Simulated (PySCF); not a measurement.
# Static response to an electric field

Compound: (Me2In-mu-NHMe)2, C6H20In2N2.
Geometry (PBE0-D3(BJ)/def2-SVP, Å), atoms numbered from 1 in this order:
```
atom  x, y, z in Å
In1    0.3153    0.1702    1.6366
C2     2.2787    0.7513    2.3486
C3    -1.5455   -0.2897    2.6446
N4     0.6417   -1.3953    0.0625
C5    -0.1721   -2.6023    0.1411
In6    0.2504   -0.0099   -1.6604
C7     2.1813    0.4781   -2.5186
C8    -1.6521   -0.5921   -2.5166
N9    -0.1658    1.5314   -0.0835
C10   -1.4830    2.1557   -0.0907
H11    2.9658    0.8775    1.4976
H12    2.6988   -0.0116    3.0212
H13    2.2347    1.7022    2.9006
H14   -1.4151   -1.1258    3.3477
H15   -1.9092    0.5790    3.2135
H16   -2.3179   -0.5717    1.9132
H17    1.6280   -1.6582    0.0602
H18   -1.2406   -2.3365    0.1327
H19   -0.0076   -3.2867   -0.7110
H20    0.0053   -3.1809    1.0660
H21    2.8956    0.7321   -1.7203
H22    2.1052    1.3382   -3.2008
H23    2.5867   -0.3716   -3.0882
H24   -1.5697   -1.5624   -3.0289
H25   -2.4115   -0.6853   -1.7254
H26   -2.0057    0.1501   -3.2475
H27    0.5484    2.2588   -0.1317
H28   -1.6736    2.7449   -1.0061
H29   -1.6445    2.8270    0.7723
H30   -2.2657    1.3829   -0.0419
```

Level: CAM-B3LYP/def2-SVPD (PySCF), static field, nuclei fixed, core orbitals frozen in the response. The polarisability tensor in these axes (au):

```
x   170.69   7.23  -0.69
y     7.23 146.83   0.93
z    -0.69   0.93 165.45
```

Q: Give the principal values, the mean and the anisotropy Δα = √{½[(α1 − α2)² + (α2 − α3)² + (α1 − α3)²]}.

A: Principal values 144.75, 165.49 and 172.73 au; mean 160.99 au = 23.86 Å³ = 26.54 × 10⁻⁴⁰ C²·m²/J; Δα = 25.15 au (16 % of the mean).

Q: What is the dipole moment?

A: 0.11 D at this geometry.

Q: Sum over states: ᾱ = Σ f/ω², ω in Eh. What share falls to these 10 lowest TDDFT singlets (eV, f)? 5.70, 0.0823; 5.77, 0.0000; 6.22, 0.0040; 6.26, 0.3239; 6.39, 0.0060; 6.59, 0.0000; 6.61, 0.0000; 6.71, 0.0000; 6.75, 0.0215; 6.81, 0.0126.

A: They add up to 8.73 au, 5.4 % of the 160.99 au; the largest single term is 6.11 au, from the state at 6.26 eV. Terms in order: 1.88, 0.00, 0.08, 6.11, 0.11, 0.00, 0.00, 0.00, 0.35, 0.20 au. Higher excitations give the rest. The strengths listed sum to 0.450.

Q: What would n − 1 = 2πNα be for an ideal gas of these molecules at 298.15 K and 1 atm, electronic part alone?

A: N = p/kT = 2.4615 × 10¹⁹ cm⁻³, so n − 1 = 2π × N × 23.86 × 10⁻²⁴ cm³ = 3690 × 10⁻⁶ at long wavelengths.

Q: Give the principal axes and the span of the nuclei along them.

A: Largest value along (0.96, 0.27, -0.06), where the nuclei span 5.57 Å; middle along (0.04, 0.07, 1.00), 6.52 Å; least along (-0.27, 0.96, -0.05), 6.26 Å. The strongest response doesn't lie along the longest of the three spans.

Isolated species at its PBE0-D3(BJ)/def2-SVP geometry (one conformer only). Atoms past krypton carry effective core potentials; spin–orbit coupling is left out.

Run time: the TDDFT CAM-B3LYP/def2-SVPD run behind this (30 atoms in its input) needed 2.4 min (wall time) on 2 threads of Intel Xeon 6975P-C, with a peak memory of 3.9 GiB. The host was shared with other jobs, which can slow a run.
